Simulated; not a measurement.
The numbers below are computed, except where a source is named.
All-electron atom: Bi IV in [Xe] 4f14 5d10 6s1 6p1 (not the ground configuration). Code: a radial shooting solver on a logarithmic mesh with Libxc functionals. Model: scalar-relativistic Kohn-Sham, PBE, spin-polarised, spherical densities, finite nucleus; open shells are filled with parallel spins first (spin-orbit coupling, left out, can overturn this in heavy ions); Fermi nuclear charge, rms radius 5.5211 fm.

Local quantities along the radius. ELF = 1/(1 + alpha^2) is the electron localisation function; alpha = (tau - tau_W)/tau_unif compares the Pauli kinetic energy density with that of the uniform gas (summed over spins); s = |grad rho|/(2 (3 pi^2)^(1/3) rho^(4/3)) is the reduced gradient. tau is taken from the large components.

| r (bohr) | ELF | alpha | s |
|---|---|---|---|
| 0.0006067 | 1.000 | 0.02004 | 1.201 |
| 0.0007063 | 1.000 | 0.02056 | 1.099 |
| 0.0008222 | 1.000 | 0.02122 | 1.009 |
| 0.0009496 | 1.000 | 0.02200 | 0.9355 |
| 0.001105 | 0.999 | 0.02302 | 0.8678 |
| 0.001287 | 0.999 | 0.02430 | 0.8098 |
| 0.001498 | 0.999 | 0.02590 | 0.7606 |
| 0.00173 | 0.999 | 0.02780 | 0.7215 |
| 0.002014 | 0.999 | 0.03031 | 0.6874 |
| 0.002345 | 0.999 | 0.03351 | 0.6602 |
| 0.00273 | 0.999 | 0.03765 | 0.6395 |
| 0.003153 | 0.998 | 0.04274 | 0.6256 |
| 0.00367 | 0.998 | 0.04983 | 0.6167 |
| 0.004273 | 0.996 | 0.05943 | 0.6138 |
| 0.004974 | 0.995 | 0.07272 | 0.6167 |
| 0.005745 | 0.992 | 0.09040 | 0.6249 |
| 0.006688 | 0.986 | 0.1173 | 0.6393 |
| 0.007785 | 0.976 | 0.1574 | 0.6592 |
| 0.009063 | 0.954 | 0.2188 | 0.6834 |
| 0.01047 | 0.913 | 0.3081 | 0.7077 |
| 0.01219 | 0.830 | 0.4530 | 0.7287 |
| 0.01419 | 0.690 | 0.6698 | 0.7335 |
| 0.01651 | 0.521 | 0.9594 | 0.7047 |
| 0.01923 | 0.388 | 1.257 | 0.6263 |
| 0.0222 | 0.335 | 1.410 | 0.5109 |
| 0.02585 | 0.362 | 1.327 | 0.3841 |
| 0.03009 | 0.467 | 1.069 | 0.3010 |
| 0.03503 | 0.604 | 0.8101 | 0.2808 |
| 0.04046 | 0.703 | 0.6505 | 0.3080 |
| 0.0471 | 0.742 | 0.5892 | 0.3649 |
| 0.05483 | 0.706 | 0.6449 | 0.4304 |
| 0.06383 | 0.584 | 0.8440 | 0.4752 |
| 0.07372 | 0.431 | 1.150 | 0.4569 |
| 0.08582 | 0.349 | 1.365 | 0.3510 |
| 0.09991 | 0.411 | 1.197 | 0.2350 |
| 0.1163 | 0.571 | 0.8663 | 0.2110 |
| 0.1343 | 0.689 | 0.6713 | 0.2707 |
| 0.1564 | 0.703 | 0.6500 | 0.3764 |
| 0.182 | 0.570 | 0.8690 | 0.4738 |
| 0.2119 | 0.350 | 1.363 | 0.4560 |
| 0.2448 | 0.295 | 1.548 | 0.2791 |
| 0.2849 | 0.459 | 1.086 | 0.1543 |
| 0.3317 | 0.658 | 0.7216 | 0.2006 |
| 0.3862 | 0.719 | 0.6257 | 0.3210 |
| 0.4496 | 0.654 | 0.7279 | 0.4597 |
| 0.5192 | 0.487 | 1.027 | 0.5635 |
| 0.6044 | 0.326 | 1.438 | 0.5460 |
| 0.7036 | 0.351 | 1.359 | 0.4058 |
| 0.8191 | 0.538 | 0.9261 | 0.3517 |
| 0.946 | 0.664 | 0.7109 | 0.4160 |
| 1.101 | 0.666 | 0.7081 | 0.5405 |
| 1.282 | 0.576 | 0.8587 | 0.6883 |
| 1.493 | 0.448 | 1.109 | 0.8431 |
| 1.724 | 0.359 | 1.335 | 0.9869 |
| 2.007 | 0.336 | 1.407 | 1.149 |
| 2.336 | 0.367 | 1.314 | 1.386 |
| 2.72 | 0.390 | 1.252 | 1.799 |
| 3.141 | 0.344 | 1.382 | 2.467 |
| 3.656 | 0.215 | 1.909 | 3.707 |
| 4.257 | 0.082 | 3.344 | 6.095 |
| 4.955 | 0.018 | 7.431 | 11.12 |
| 5.723 | 0.003 | 19.91 | 21.81 |
| 6.662 | 0.000 | 73.33 | 50.23 |

On this mesh the ELF has minima near r = 0.022, 0.086, 0.24, 0.60, 2.0 bohr, which separate the shells, and maxima near 0.047 (0.74), 0.16 (0.70), 0.39 (0.72), 1.1 (0.67), 2.7 (0.39).

Time and hardware: the run behind this took 0.28 s of wall time on one thread (processor not recorded).
